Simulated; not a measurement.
PBE against PBE0 for WF2Cl4, multiplicity 1. Each level is taken at its own relaxed geometries (where no basis is named, def2-TZVP with def2 ECPs; DFT functionals carry a dispersion term only where D3 is named).

The structure compared is the lowest at PBE0 among those that both levels reach and that pass the checks made (modes over 15 cm⁻¹, clear bonding, no singlet with degenerate open orbitals and, where defined, T1 under 0.022 for singlets or 0.03 for open shells and <S²> within 0.1 of the pure value). Its geometry at PBE0:

```xyz
7

W      0.0000     0.0000     0.0000
F      0.0000     0.0000     1.8426
F      0.0000     0.0000    -1.8426
Cl     2.2827     0.0000     0.0000
Cl     0.0000     2.2827     0.0000
Cl    -2.2827     0.0000     0.0000
Cl     0.0000    -2.2827     0.0000
```
Charge 0, spin multiplicity 1.

```csv
quantity,PBE,PBE0,PBE − PBE0
"octahedral, trans Cl/Cl, Cl/F, Cl/F (C2v) above octahedral, trans Cl/Cl, Cl/Cl, F/F (D4h) [sorted bond angles differing by up to 93°] (kcal/mol)",1.1,1.3,-0.2
mean Cl–W bond (Å),2.305,2.283,+0.023
mean F–W bond (Å),1.868,1.843,+0.025
highest mode (cm⁻¹),657,693,-36
harmonic zero-point energy (kcal/mol),6.14,6.41,-0.27
```

Energy differences are electronic, without zero-point terms. The ab initio and DFT runs are restricted. Only some starts were tried; other isomers or loose complexes may lie lower. Modes are matched by rank, not by symmetry. 

PBE0 is itself an approximate functional, so these are differences between two approximations. Differences are taken before rounding.
Like structures have the same bonds, angles within 12° and torsions within 30°; open shells and d-metal species must also agree within 0.045 Å and 12 % in the top mode, and such a diatomic may not be both longer by over 0.015 Å and stiffer by over 3 % at one level, to screen out the grossest mismatches of electronic state.
Spin–orbit coupling is left out, which matters for heavy atoms.
Bonds are judged by distance (1.2 times the sum of covalent radii, 1.32 for bridging hydrogen, 1.5 where pieces are held stiffly; atoms across a flat four-ring of two O, N, S or halogen bridges, and doubly bridged s-block atoms, are not joined).
